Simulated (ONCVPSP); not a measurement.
# Which change was made? (Fm, ONCV)

fermium, optimised norm-conserving Vanderbilt (ONCV), made with ONCVPSP 4.0.1 (LDA (Perdew-Wang 92), fully relativistic). Core [Xe] 4f14 5d10, reference 5f12 6s2 6p6 7s1 (charge +1). Waves: 6s+7s: rc 1.70 bohr, ncon 4, nbas 8, qcut 6.2 1/bohr, 2 projectors; 6p: rc 2.10 bohr, ncon 4, nbas 7, qcut 5.7 1/bohr, 2 projectors, debl 2 Ha; d scattering state at 0.12 Ha: rc 1.75 bohr, ncon 3, nbas 6, qcut 6.3 1/bohr, 2 projectors, debl 1.5 Ha; 5f: rc 1.05 bohr, ncon 4, nbas 9, qcut 12.1 1/bohr, 2 projectors, debl 2.2 Ha. Local part: polynomial inside 0.80 bohr (lpopt 5, dvloc0 3 Ha). Core correction: Teter function, fcfact 5, rcfact 1.05.

Open shells are filled in proportion to 2j + 1.

In the d channel the program set the typed energies aside and used 0.050, 1.550 Ha (j = l + 1/2; the other j can differ).

Cutoffs, loose and tight: the cutoffs (Ha) at which the residual kinetic energy of the hardest occupied pseudo-wave falls to 1 and 0.1 mHa per electron. They do not see the model core or the augmentation charge, which bear on the density cutoff. Test errors are all-electron minus pseudo excitation energies from the reference, over the configurations 5f12 6s2 6p6 7s2; 5f12 6s2 6p6 7s0; 5f11 6s2 6p6 7s0; 5f12 6s2 6p6 7s0 7p2; variants that change the core or the reference have their own tests.

The base gives: outcome: generated, projector energies reset by the program; cutoff, loose: 75 Ha; cutoff, tight: 282 Ha; bound ghosts: s, p3/2, d5/2, p1/2, d3/2; GHOST(+) flags above zero: s; largest test error (meV): -4.4.

Q: After one change the result is: outcome: generated, projector energies reset by the program; cutoff, loose: 75 Ha; cutoff, tight: 282 Ha; bound ghosts: s, p3/2, d5/2, p1/2, d3/2; GHOST(+) flags above zero: s; largest test error (meV): -26. Which change was it?
A. core correction Teter function, fcfact 5, rcfact 1.74
B. core correction Teter function, fcfact 5, rcfact 1.58
C. core correction Teter function, fcfact 5, rcfact 1.98

A: A. The others give: core correction Teter function, fcfact 5, rcfact 1.58 → outcome: generated, projector energies reset by the program; cutoff, loose: 75 Ha; cutoff, tight: 282 Ha; bound ghosts: s, p3/2, d5/2, p1/2, d3/2; GHOST(+) flags above zero: s; largest test error (meV): -15 | core correction Teter function, fcfact 5, rcfact 1.98 → outcome: generated, projector energies reset by the program; cutoff, loose: 75 Ha; cutoff, tight: 282 Ha; bound ghosts: s, p3/2, d5/2, p1/2, d3/2; GHOST(+) flags above zero: s; largest test error (meV): -67.

Time and hardware: 4 timed runs behind this took 7.7 to 8 s of wall time each, on one thread (processor not recorded).
